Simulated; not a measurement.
Reactions of C6H17NSi (`CC[Si](N)(CC)CC`).

Program: an electronic-structure code. Geometries: PBE0-D4/def2-TZVP. ΔE: electronic, gas phase. CBS: MP2 limit from def2 TZ/QZ plus the TZ coupled-cluster correction, frozen cores. This one scheme is used for every species, atoms too. For atomizations the MP2-based limit and the directly extrapolated one differ by several kJ/mol either way, and by 10 to 25 for some Ge, Se and Sn compounds, so smaller differences from it don't rank the levels. DFT in def2-TZVPP. No spin–orbit coupling; open shells (•) take unrestricted orbitals. Spin–orbit coupling would lower the free atoms: a little for C, Si. One conformer a species, not always the lowest.

```tsv
reaction	PBE0-D4 (kJ/mol)
`CC[Si](N)(CC)CC` + HCl → `CC[Si](Cl)(CC)CC` + NH₃	-70
`CC[Si](N)(CC)CC` → `CC(C)N([SiH3])C(C)C`	154
`CC[Si](N)(CC)CC` → `CCCC` + `CC[Si]N`	194
`CC[Si](N)(CC)CC` → `CCN([SiH3])C(C)(C)C`	159
`CC[Si](N)(CC)CC` → `CC[Si]CC` + `CCN`	361
`CC[Si](N)(CC)CC` + H–F → `CC[Si](F)(CC)CC` + NH₃	-95
`CC[Si](N)(CC)CC` + `CC` → `CC[Si](CC)(CC)CC` + NH₃	58
`CC[Si](N)(CC)CC` → 6 C• + 17 H• + N• + Si•	9706
```

(1) Give the CCSD(T)/CBS values in the same order. (An estimate is asked.)

Largest T1 diagnostic: 0.013, for `CC[Si]N`.

Results:

(1) The program gave: -67, 151, 187, 153, 358, -96, 58, 9666 kJ/mol.

Wall times of runs on species here (2 to 29 atoms): PBE0-D4/def2-TZVPP single point (14 runs), 0.15 to 15 s each on 2 to 5 threads, plus one NVIDIA H100 GPU for 6 of the runs; PBE0-D4/def2-TZVP vibrational analysis (8 runs), 1.2 s to 4.3 min each on 2 to 4 threads. The processor was AMD EPYC 7R13 (where recorded). Some hosts and some GPUs were shared with other jobs. The program was a development build.
